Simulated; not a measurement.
Consider the ligand exchange at the Si–N bond: `C/C=N\[SiH3]` + `O[SiH2][SiH2]O` → `O[SiH2][SiH2]O[SiH3]` + `CC=N`.

Calculated with an electronic-structure code (gas phase, PBE0-D4/def2-TZVP geometries, no zero-point term in ΔE). CCSD(T)/CBS adds triple-zeta CCSD(T) − MP2 to the extrapolated MP2 energy (def2 sets, frozen cores). Functionals use def2-TZVPP. Each species was taken in one conformer, which may not be the lowest.

| level | ΔE (kcal/mol) | difference from CCSD(T)/CBS |
| --- | --- | --- |
| ωB97X-V | -17.0 | 0.5 |
| revPBE | -14.8 | 2.7 |
| r2SCANh | -16.4 | 1.1 |
| CAM-B3LYP | -17.2 | 0.3 |
| HF/def2-SVP | -18.5 | -1.0 |
| CCSD(T)/def2-SVP | -17.3 | 0.2 |
| CCSD/def2-TZVPP | -18.4 | -0.9 |
| HF/def2-QZVPP | -20.5 | -3.0 |
| MP2/def2-QZVPP | -17.1 | 0.4 |
| CCSD/CBS(def2) | -18.0 | -0.5 |
| CCSD(T)/CBS | -17.5 | 0 |

Largest T1 diagnostic among the species: 0.013.

In def2-TZVPP, CCSD(T) changes the Hartree–Fock value by +2.2 kcal/mol (the triples alone add +0.5 kcal/mol) and MP2 changes it by +2.9 kcal/mol. From BLYP to BHLYP (50 % exact exchange), in def2-TZVPP and without D4, ΔE moves by −1.9 kcal/mol.

CCSD(T)/CBS has its own doubt, a few kJ/mol and more with outer-core shells, so smaller differences from it don't rank the levels.

Wall times of runs on species here (8 to 13 atoms): PBE0-D4/def2-TZVPP single point (4 runs), 1.1 to 5 s each; PBE0-D4/def2-TZVP vibrational analysis (4 runs), 29 s to 4 min each. They ran on 2 to 4 threads of Arm Neoverse V1 or Intel Xeon at 2.8 GHz (where recorded). Some hosts were shared, so the times are rough. The program was a development build.
